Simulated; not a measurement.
Someone proposes this structure and relaxes it. C2H5Te (intended: SMILES [CH2][Te]C), torsions set: C1-Te2-C3-H6 = 120 deg, H4-C1-Te2-C3 = 120 deg.

```xyz
8

C      1.2590    -1.2267    -0.1552
Te    -0.4061    -1.0119     1.0232
C     -1.0059     0.8366     0.0969
H      2.2118    -1.2634     0.3424
H      1.2493    -0.7771    -1.1332
H     -1.9899     0.7350    -0.3472
H     -1.0252     1.6114     0.8488
H     -0.2930     1.0961    -0.6757
```
Charge 0, spin multiplicity 2.

Question: Describe the outcome of relaxing it with PBE0/def2-TZVP with def2 ECPs, unrestricted.

Answer: After 27 energy evaluations the energy has fallen by 4.37 kcal/mol and the intended bonds are there. The end point (Cs): minimum. The set torsions now read -180, 180°.

Final geometry:
Distances (Å): C1–Te2 2.028, C1–H4 1.081, C1–H5 1.081, Te2–C3 2.133, C3–H6 1.089, C3–H7 1.088, C3–H8 1.088; angles (°): Te2–C1–H4 119.2, Te2–C1–H5 120.6, H4–C1–H5 120.2, C1–Te2–C3 96.0, Te2–C3–H6 107.5, Te2–C3–H7 109.3, Te2–C3–H8 109.3, H6–C3–H7 109.8, H6–C3–H8 109.9, H7–C3–H8 111.0.

At the end point <S²> = 0.76. Spin–orbit coupling is left out, which matters for heavy atoms. Bonds are judged by distance (1.2 times the sum of covalent radii, 1.32 for bridging hydrogen, 1.5 where pieces are held stiffly; atoms across a flat four-ring of two O, N, S or halogen bridges, and doubly bridged s-block atoms, are not joined).
